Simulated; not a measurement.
Harmonic frequencies (cm⁻¹) at PBE0-D4/def2-TZVP from the program: 133, 279, 365, 496, 538, 752, 860, 1006, 1057, 1196, 1330, 1352, 1397, 1463, 1851, 2990, 3079, 3718.

Each molecule was computed in one conformer, which needn't be the lowest.

Which molecule is it?
A. `[F][GaH][CH2]S`
B. `F[C]1(F)[GaH][SbH]1`
C. `C=C(F)[SeH]`
D. `O=CC(O)F`

D.

Wall times of runs on species here: PBE0-D4/def2-TZVP vibrational analysis (4 runs), 60 s to 2.5 min each. They ran on 2 to 4 threads of Arm Neoverse V1 or Arm Neoverse V2 (where recorded). Some shared hosts; development build.
